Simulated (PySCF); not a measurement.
NMR data simulated for an unnamed compound:

$^{1}$H NMR (500 MHz, computed): δ 5.88 (m, 1H), 5.68 (m, 1H), 5.49 (m, 1H), 1.85 (m, 1H), 1.50 (s, 3H), 1.46 (s, 3H), 0.70 (m, 1H).

$^{13}$C{$^{1}$H} NMR (computed): δ 171.5 (C), 142.0 (CH), 127.1 (CH2), 41.1 (C), 30.0 (C), 29.5 (CH2), 22.1 (CH3), 16.7 (CH3).

[PySCF 2.14.0 with density-fitted response routines: geometry: GFN2-xTB; NMR shieldings at PBE0/pcSseg-1/GIAO; non-relativistic; equivalent nuclei averaged; single conformer; isolated molecule]

Shifts are taken against calculated references (same method and geometry level): TMS for $^{1}$H (σ = 31.72 ppm), $^{13}$C (σ = 186.93 ppm).

Task: Which of these does the molecule contain: a tert-butyl group, a non-aromatic C=C double bond, a vinyl group CH=CH2, a C≡C triple bond, an S-methyl group, a three-membered ring?

Result: 
- A tert-butyl group: no.
- A non-aromatic C=C double bond: yes.
- A vinyl group CH=CH2: yes (δC 127.1, 142.0; δH 5.68 (m), 5.49 (m), 5.88 (m)).
- A C≡C triple bond: no.
- An S-methyl group: no.
- A three-membered ring: yes.

The data belong to SMILES C=C[C@@]1(C)C[C@@]1(C)C(=O)F, C8H11FO; they needn't prove each group on their own.

Carbon signals by region: 1 in the far downfield region (above 160 ppm), 2 in the sp2 and nitrile region (100–160 ppm), 5 below 50 ppm. Above 160 ppm: 171.5, carbonyl carbon.

Splittings by $^{19}$F in the carbon and heteronuclear signals aren't shown, as no couplings were computed. Shifts are as computed. Against solution values, carbons near 30 ppm lie about +3 ppm off and those near 130 ppm about +5 ppm. Of 1211 compounds with measured shifts, 218 miss one by over three times the rms of a fit or turn the order of signals round; such compounds aren't used in these exercises. Multiplicities follow the n + 1 count of equivalent neighbours, as no J values were calculated; m marks all less simple cases, F and P coupling included.

Time and hardware: the PBE0/pcSseg-1 NMR shielding run behind this (21 atoms in its input) needed 2.2 min of wall time on one thread (processor not recorded).
